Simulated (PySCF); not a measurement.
CH4N, charge -1, singlet, at a GFN2-xTB geometry (a state made from the parent by changing its charge) (in this run its highest filled SCF level lies above zero, so its values depend strongly on the basis, on diffuse functions most of all); R2SCAN/def2-SV(P) (PySCF).

This input is right and runs as meant.

The PySCF input:
```python
from pyscf import gto, scf, dft

mol = gto.M(
    atom='''
C    -0.55009148    0.13763145    0.11693591
N     0.70591414   -0.29093378   -0.23103345
H    -0.83922377    0.17135556    1.26181893
H    -1.30757821   -0.53288115   -0.33122954
H    -0.89147856    1.21833411   -0.21627359
H     1.39743039    0.35393926    0.20130295
''',
    basis='def2-sv(p)',
    charge=-1,
    verbose=4,
)

mf = dft.RKS(mol)
mf.xc = 'r2scan'
mf.kernel()
```

It converges to -95.02249 Eh.

Edit:
```diff
     atom='''
-C    -0.55009148    0.13763145    0.11693591
-N     0.70591414   -0.29093378   -0.23103345
-H    -0.83922377    0.17135556    1.26181893
-H    -1.30757821   -0.53288115   -0.33122954
-H    -0.89147856    1.21833411   -0.21627359
-H     1.39743039    0.35393926    0.20130295
+C    -1.03952224    0.26008575    0.22097684
+N     1.33398439   -0.54978516   -0.43658995
+H    -1.58590308    0.32381508    2.38449220
+H    -2.47096470   -1.00699943   -0.62593311
+H    -1.68465032    2.30231780   -0.40869785
+H     2.64076072    0.66884827    0.38040744
 ''',
```

Question: Predict the outcome of the edited job.

Answer: Coordinates in bohr were typed where the program reads ångström. The run doesn't converge: `SCF not converged.`.

Edit:
```diff
     charge=-1,
+    unit='Bohr',
 )
```

Question: Predict the outcome of the edited job.

Answer: unit='Bohr' was typed over coordinates in ångström. The run ends without an error, but with the wrong result: -91.06294 Eh against -95.02249 Eh for the correct input (3.96 Eh). Signs: nuclear repulsion 68.62 Eh in place of 36.31 Eh.

Edit:
```diff
 mf.xc = 'r2scan'
-mf.kernel()
+mf.kernel
+print('E =', mf.e_tot)
```

Question: What does the program do after this edit?

Answer: mf.kernel was named but not called. No SCF is run; the script ends without an error and prints an energy of 0.

Edit:
```diff
 mf.xc = 'r2scan'
+mf.grids.level = 0
 mf.kernel()
```

Question: Predict the outcome of the edited job.

Answer: grids.level = 0 is too coarse. The run ends without an error, but with the wrong result: -94.97768 Eh against -95.02249 Eh for the correct input (28.12 kcal/mol).
